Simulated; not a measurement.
Problem. The mean radii <r> (bohr) of the occupied orbitals of an atom or ion are listed with their occupations. Method: Dirac Kohn-Sham, revPBE, spin-unpolarised, spherical densities, point nucleus; computed with a radial shooting solver on a logarithmic mesh with Libxc functionals.

orbital     occ.      <r>
1s1/2          2  0.01320
2s1/2          2  0.05462
2p1/2          2  0.04412
2p3/2          4  0.05464
3s1/2          2   0.1424
3p1/2          2   0.1336
3p3/2          4   0.1525
3d3/2          4   0.1313
3d5/2          6   0.1369
4s1/2          2   0.3089
4p1/2          2   0.3069
4p3/2          4   0.3439
4d3/2          4   0.3398
4d5/2          6   0.3508
4f5/2          6   0.3379
4f7/2          8   0.3433
5s1/2          2   0.6398
5p1/2          2   0.6642
5p3/2          4   0.7436
5d3/2          4   0.8282
5d5/2          6   0.8563
6s1/2          2    1.419
6p1/2          2    1.594
6p3/2          4    1.855
7s1/2          2    4.142
5f5/2    2.57143    1.410
5f7/2    3.42857    1.486

Name the element and its charge. Open shells, if any, are shared by 2j + 1.

Solution. Z = 94, plutonium, charge 0: Pu in [Rn] 5f6 7s2. The 1s radius gives Z: for a bare nucleus <r> = (2 gamma + 1)/(2Z) with gamma = sqrt(1 - (Z/c)^2), 0.01306 bohr for Z = 94, and screening makes it slightly larger (0.01320 here). The occupations add up to 94, and the charge is Z minus that.

The calculation behind this took 0.25 s of wall time on one thread (processor not recorded).
